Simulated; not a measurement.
Born–Oppenheimer molecular dynamics of GeH$_{3}$N (5 atoms, charge 0, multiplicity 1). It goes on from the last frame of an earlier run, with new velocities.

Method: RKS PBE/def2-SVP.

- ensemble: NVT, Nosé–Hoover chain
- time step: 0.5 fs
- steps asked: 250
- set temperature: 500 K
- thermostat: time constant 100 fs, chain length 3 (defaults)
- seed: 523107

Frames 0.5 fs apart, positions in Å.

Velocities at 85.0 fs (Å/ps):

```
N -1.60 2.02 -2.86
Ge 0.11 0.32 0.09
H -4.71 -6.36 3.87
H 10.88 -13.14 22.91
H 8.44 -31.43 6.31
```

```xyz
5
Properties=species:S:1:pos:R:3 time_fs=85.0 energy_less_start_eV=0.120 T=297
N -0.089 -0.617 0.099
Ge 1.007 0.867 0.262
H 0.103 -1.546 0.584
H -0.929 -0.532 -0.512
H -0.153 1.785 -0.367
5
Properties=species:S:1:pos:R:3 time_fs=85.5 energy_less_start_eV=0.114 T=313
N -0.090 -0.616 0.098
Ge 1.008 0.867 0.263
H 0.100 -1.547 0.585
H -0.923 -0.539 -0.500
H -0.148 1.770 -0.365
5
Properties=species:S:1:pos:R:3 time_fs=86.0 energy_less_start_eV=0.111 T=323
N -0.090 -0.616 0.097
Ge 1.008 0.867 0.263
H 0.096 -1.546 0.583
H -0.917 -0.548 -0.486
H -0.144 1.754 -0.363
5
Properties=species:S:1:pos:R:3 time_fs=86.5 energy_less_start_eV=0.110 T=326
N -0.091 -0.615 0.096
Ge 1.008 0.867 0.263
H 0.091 -1.541 0.578
H -0.912 -0.557 -0.472
H -0.141 1.740 -0.362
5
Properties=species:S:1:pos:R:3 time_fs=87.0 energy_less_start_eV=0.111 T=325
N -0.091 -0.614 0.095
Ge 1.008 0.867 0.263
H 0.085 -1.534 0.571
H -0.910 -0.567 -0.459
H -0.138 1.727 -0.362
5
Properties=species:S:1:pos:R:3 time_fs=87.5 energy_less_start_eV=0.111 T=327
N -0.091 -0.614 0.094
Ge 1.008 0.867 0.263
H 0.079 -1.524 0.562
H -0.912 -0.578 -0.448
H -0.136 1.716 -0.364
5
Properties=species:S:1:pos:R:3 time_fs=88.0 energy_less_start_eV=0.108 T=336
N -0.091 -0.613 0.093
Ge 1.008 0.867 0.263
H 0.073 -1.514 0.552
H -0.917 -0.589 -0.438
H -0.135 1.705 -0.367
5
Properties=species:S:1:pos:R:3 time_fs=88.5 energy_less_start_eV=0.104 T=348
N -0.090 -0.613 0.093
Ge 1.008 0.867 0.263
H 0.067 -1.503 0.542
H -0.927 -0.600 -0.430
H -0.135 1.697 -0.371
5
Properties=species:S:1:pos:R:3 time_fs=89.0 energy_less_start_eV=0.101 T=356
N -0.089 -0.612 0.093
Ge 1.008 0.867 0.263
H 0.062 -1.494 0.531
H -0.941 -0.611 -0.424
H -0.137 1.690 -0.378
5
Properties=species:S:1:pos:R:3 time_fs=89.5 energy_less_start_eV=0.102 T=355
N -0.088 -0.611 0.093
Ge 1.008 0.867 0.263
H 0.058 -1.488 0.522
H -0.957 -0.621 -0.420
H -0.140 1.685 -0.385
5
Properties=species:S:1:pos:R:3 time_fs=90.0 energy_less_start_eV=0.105 T=352
N -0.087 -0.610 0.093
Ge 1.008 0.867 0.264
H 0.056 -1.485 0.514
H -0.975 -0.632 -0.415
H -0.143 1.682 -0.394
5
Properties=species:S:1:pos:R:3 time_fs=90.5 energy_less_start_eV=0.104 T=354
N -0.086 -0.609 0.093
Ge 1.008 0.867 0.264
H 0.054 -1.488 0.509
H -0.994 -0.641 -0.411
H -0.148 1.680 -0.404
```

Of the whole run (125 fs, mean temperature of the second half 363 K): The conserved energy stayed within 0.51 meV per atom of its start (net change 0.36 meV per atom), so the integration is sound. The mean temperature of the second half is 27 % below the set value. A run of 0.12 ps of so small a system gives no equilibrium averages.

The run took 2.6 min on 1 thread of Arm Neoverse V2, on a shared host, peak memory 0.085 GiB.
